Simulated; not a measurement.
Results of a calculation; reference values are marked as such.
Task: The mean radii <r> (bohr) of the occupied orbitals of an atom or ion are listed with their occupations. Code: a radial shooting solver on a logarithmic mesh with Libxc functionals. Model: scalar-relativistic Kohn-Sham, PBEsol, spin-unpolarised, spherical densities, finite nucleus; Fermi nuclear charge, rms radius of each element as measured or else 0.836 A^(1/3) + 0.57 fm.

orbital  occ.      <r>
1s          2  0.01529
2s          2  0.06427
2p          6  0.05877
3s          2   0.1638
3p          6   0.1656
3d         10   0.1495
4s          2   0.3284
4p          6   0.3403

Name the element and its charge.

Result: Z = 85, astatine, charge +49: At49+ in [Kr]. The 1s radius gives Z: for a bare nucleus <r> = (2 gamma + 1)/(2Z) with gamma = sqrt(1 - (Z/c)^2), 0.01511 bohr for Z = 85, and screening makes it slightly larger (0.01529 here). The occupations add up to 36, and the charge is Z minus that.

The run behind this took 0.09 s on one thread (processor not recorded).
